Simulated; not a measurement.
Bh X, 98 electrons, occupied as [Hg] 5f14 6p(1/2: 1, 3/2: 3) (not the ground configuration).

Calculated with a radial shooting solver on a logarithmic mesh with Libxc functionals: Dirac Kohn-Sham, PBE, spin-unpolarised, spherical densities, finite nucleus; Fermi nuclear charge, rms radius 5.97 fm (estimated from 0.836 A^(1/3) + 0.57 fm).

Energy parts (hartree):
| part | energy |
|---|---|
| total | -41771.3638 |
| kinetic | 56836.8317 |
| electron-nucleus | -112639.6207 |
| Hartree | 14667.6105 |
| exchange-correlation | -636.1854 |

Orbitals (lengths in bohr, moments of r in powers of bohr):
orbital  occ.  eigenvalue (hartree)      <r>  <1/r>       <r^4>
1s1/2       2             -6224.534  0.01070  166.1   8.338e-08
2s1/2       2             -1240.771  0.04394  43.79  0.00001033
2p1/2       2             -1206.232  0.03454  44.12   5.527e-06
2p3/2       4             -897.8745  0.04705  27.22  0.00001445
3s1/2       2             -331.3084   0.1157  15.53   0.0003693
3p1/2       2             -314.6969   0.1074  15.52   0.0003014
3p3/2       4             -240.9288   0.1297  11.02   0.0006032
3d3/2       4             -214.8787   0.1108  10.92   0.0003668
3d5/2       6             -201.5615   0.1171  10.19   0.0004400
4s1/2       2             -95.29044   0.2487  6.638    0.007018
4p1/2       2             -87.30531   0.2446  6.549    0.006839
4p3/2       4             -66.68320   0.2859  5.016     0.01249
4d3/2       4             -54.19343   0.2780  4.846     0.01206
4d5/2       6             -50.70555   0.2893  4.585     0.01402
4f5/2       6             -34.26708   0.2695  4.363     0.01202
4f7/2       8             -33.26162   0.2748  4.266     0.01289
5s1/2       2             -26.86455   0.4972  3.048      0.1065
5p1/2       2             -23.40178   0.5078  2.942      0.1187
5p3/2       4             -17.72995   0.5914  2.347      0.2178
5d3/2       4             -12.67196   0.6330  2.138      0.3038
5d5/2       6             -11.84761   0.6592  2.031      0.3572
5f5/2       6              -6.01326   0.7953  1.633      0.9004
5f7/2       8              -5.85565   0.8128  1.593      0.9818
6s1/2       2              -8.08899    1.027  1.346       1.899
6p1/2       1              -6.89082    1.096  1.246       2.505
6p3/2       3              -5.70146    1.280  1.022       4.588

The highest occupied level is 6p3/2 at -155.14 eV. The electron density at the nucleus is 2.244e+07 e/bohr^3.

The calculation behind this took 0.18 s (wall time) on one thread (processor not recorded).
